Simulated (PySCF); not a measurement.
Al2(mu-F)2(H)4 (Al2F2H4), SMILES [F][AlH2].[F][AlH2] (of the two monomers; the molecule is their bridged dimer), neutral, multiplicity 1.

Geometry: ωB97X-D3(BJ)/def2-SVP. The isomer is the one that the SMILES or the coordinates give; other isomers of the formula were not compared.

Level of theory: TDDFT-PBE/def2-SVPD run with PySCF.

Vertical excitations.  State labels are in the subgroup D2h.

Problem. List the lowest excited states. (The exact figures need the calculation; the answer reports its results.)

Solution. 
```json
[
 {"state": "S1", "symmetry": "B1g", "energy (eV)": "5.84", "λ (nm)": "212", "f": "0.000", "main pairs": "HOMO→LUMO 100 %"},
 {"state": "S2", "symmetry": "Au", "energy (eV)": "6.01", "λ (nm)": "206", "f": "0.000", "main pairs": "HOMO−1→LUMO 99 %"},
 {"state": "S3", "symmetry": "B3u", "energy (eV)": "6.73", "λ (nm)": "184", "f": "0.027", "main pairs": "HOMO→LUMO+1 99 %"},
 {"state": "S4", "symmetry": "Au", "energy (eV)": "6.75", "λ (nm)": "184", "f": "0.000", "main pairs": "HOMO→LUMO+2 99 %"},
 {"state": "S5", "symmetry": "B2g", "energy (eV)": "6.85", "λ (nm)": "181", "f": "0.000", "main pairs": "HOMO−1→LUMO+1 99 %"},
 {"state": "S6", "symmetry": "B1g", "energy (eV)": "6.92", "λ (nm)": "179", "f": "0.000", "main pairs": "HOMO−1→LUMO+2 99 %"},
 {"state": "S7", "symmetry": "B3g", "energy (eV)": "7.42", "λ (nm)": "167", "f": "0.000", "main pairs": "HOMO−2→LUMO 98 %"},
 {"state": "S8", "symmetry": "B3u", "energy (eV)": "7.58", "λ (nm)": "164", "f": "0.108", "main pairs": "HOMO→LUMO+5 52 %, HOMO→LUMO+3 46 %"},
 {"state": "S9", "symmetry": "B2g", "energy (eV)": "7.60", "λ (nm)": "163", "f": "0.000", "main pairs": "HOMO→LUMO+4 83 %"},
 {"state": "S10", "symmetry": "B3u", "energy (eV)": "7.66", "λ (nm)": "162", "f": "0.014", "main pairs": "HOMO−1→LUMO+4 46 %, HOMO→LUMO+5 28 %, HOMO→LUMO+3 23 %"},
 {"state": "T1", "symmetry": "B1g", "energy (eV)": "5.57", "λ (nm)": "223", "f": "0", "main pairs": "HOMO→LUMO 97 %"},
 {"state": "T2", "symmetry": "Au", "energy (eV)": "5.70", "λ (nm)": "218", "f": "0", "main pairs": "HOMO−1→LUMO 95 %"},
 {"state": "T3", "symmetry": "B3u", "energy (eV)": "6.42", "λ (nm)": "193", "f": "0", "main pairs": "HOMO→LUMO+1 97 %"},
 {"state": "T4", "symmetry": "Au", "energy (eV)": "6.54", "λ (nm)": "189", "f": "0", "main pairs": "HOMO→LUMO+2 95 %"}
]
```
Triplets are in the Tamm–Dancoff approximation, which puts them higher than full response would, so one can lie above its singlet here.
